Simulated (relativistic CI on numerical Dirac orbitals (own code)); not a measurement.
Computed by Dirac-Coulomb-Breit CI, orbitals from a KLI potential per configuration, a model potential for QED, unscaled Slater integrals (own radial code, finite nucleus).

CI space (outside the closed core [Ar] 3d10): 4s²4p⁶4d, 4s²4p⁶4f, 4s²4p⁵4d², 4s²4p⁵4d4f, 4s4p⁶4d², 4s4p⁶4d4f, 4s²4p⁶5s, 4s²4p⁶5p, 4s²4p⁵4d5s, 4s²4p⁶5d, 4s²4p⁶5f, 4s²4p⁶5g, 4s²4p⁵4d5p, 4s4p⁶4f5s, 4p⁶4d²4f, 4s²4p⁶6s, 4s²4p⁵4d5d, 4p⁶4d³, 4p⁵4d⁴, 4p⁵4d³4f, 4p⁶4d4f², 4p⁶4f³, 4p⁵4d²4f², 4p⁵4d4f³, 4p⁶4f²5s, 4s4p⁶4f², 4s4p⁵4f³, 4s4p⁶4f5p, 4s4p⁵4f²5p, 4p⁶4f²5p. Double excitations out of closed p, d and f shells are left out; levels of such configurations are missing from the list, as are those of other unlisted configurations, and high levels can miss mixing partners. These lack a partner that the ground configuration has and come out too high: 4s²4p⁵4d5s, 4s²4p⁵4d5p, 4s²4p⁵4d5d, 4s²4p⁶5d, 4s²4p⁶5f.

At this charge energies of transitions that change n are usually good to better than 1 %, and those within a shell (Δn = 0) to a few per cent.

Outline of the computed level scheme of Lv LXXX. Lowest level of each configuration: 4s²4p⁶4d ²D3/2 at 0.000 eV; 4s²4p⁵4d² ⁴D°3/2 at 317.547 eV; 4s²4p⁶4f ²F°5/2 at 598.560 eV; 4s²4p⁵4d4f ⁴G5/2 at 867.612 eV.

Some strong electric-dipole decays among the lowest 45 levels: 4s²4p⁶4f ²F°5/2 → 4s²4p⁶4d ²D3/2 (1.0e+13 s⁻¹); 4s²4p⁵4d² ²D°5/2 → 4s²4p⁶4d ²D5/2 (9.2e+12 s⁻¹); 4s²4p⁵4d² ²P°1/2 → 4s²4p⁶4d ²D3/2 (7.6e+12 s⁻¹); 4s²4p⁵4d² ²D°3/2 → 4s²4p⁶4d ²D3/2 (6.8e+12 s⁻¹); 4s²4p⁵4d² ²P°3/2 → 4s²4p⁶4d ²D5/2 (6.8e+12 s⁻¹); 4s²4p⁵4d4f ²H9/2 → 4s²4p⁵4d² ²G°7/2 (4.4e+12 s⁻¹); 4s²4p⁵4d² ²F°7/2 → 4s²4p⁶4d ²D5/2 (3.9e+12 s⁻¹); 4s²4p⁵4d4f ⁴F3/2 → 4s²4p⁵4d² ⁴D°1/2 (3.5e+12 s⁻¹).

LS names give the leading component of a level, which can be under half, so a name can repeat, a term be missing and a line seem to break the LS rules.

Time and hardware: the calculation behind this needed 15 s of wall time on one thread of Arm Neoverse V2. The host was shared, so the time is rough.
